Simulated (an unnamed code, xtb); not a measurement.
Breaking the N5–H6 bond in BH6N (SMILES B.N) (multiplicity 1 held, fragments rigid). Energies count from the point at 1.016 Å.
Geometry at that point (charge 0, multiplicity 1):
```xyz
8

B      0.2411     0.7165     0.5414
H      1.0605     0.2665     1.3068
H      0.6902     1.5428    -0.2170
H     -0.7851     1.0601     1.0786
N     -0.1889    -0.5612    -0.4241
H     -0.5824    -1.3176     0.1283
H      0.6167    -0.9253    -0.9248
H     -0.8834    -0.2803    -1.1103
```

Restricted levels (R-, RO-) in cc, def2 and unpolarised 6-31G sets keep to the state of the molecule at rest. Unrestricted levels (U-) break spin symmetry where that is lower. Active spaces are followed from a long bond inwards. Levels need not reach the same state.

Cores are frozen in the correlated methods.

Run with the unnamed code with Gaussian orbitals; xtb for the GFN methods.  The GFN methods have no spin term and hold the electronic entropy of 300 K.

```tsv
level	energy at R = 3.251 Å (kcal/mol)
GFN2-xTB	111.01
R-HF/cc-pVDZ	208.99
U-HF/cc-pVDZ	93.44
U-MP2/cc-pVDZ	118.33
R-SCS-MP2/cc-pVDZ	___
R-CCSD(T)/cc-pVDZ	107.77
R-CCSDT/cc-pVDZ	115.11
FIC-NEVPT4(SD) on CASSCF(2,2)/cc-pVDZ	116.18
FIC-MRCISD+Q on CASSCF(2,2)/cc-pVDZ	115.33
```

At this stretch R-CCSD(T) falls below R-CCSDT and the two multireference levels because its perturbative triples overshoot on a closed-shell reference, which is a failure of the method and not the bond's true energy.

Complete the blanks.


- R-SCS-MP2/cc-pVDZ, energy at R = 3.251 Å (kcal/mol): 130.58

Doubts at one or more of the structures used: a restricted determinant that unrestricted orbitals would lower (R-HF/cc-pVDZ, R-SCS-MP2/cc-pVDZ, R-CCSD(T)/cc-pVDZ, R-CCSDT/cc-pVDZ); a spin-contaminated determinant (U-HF/cc-pVDZ, U-MP2/cc-pVDZ); other coupled-cluster roots lie near (R-CCSD(T)/cc-pVDZ, R-CCSDT/cc-pVDZ).
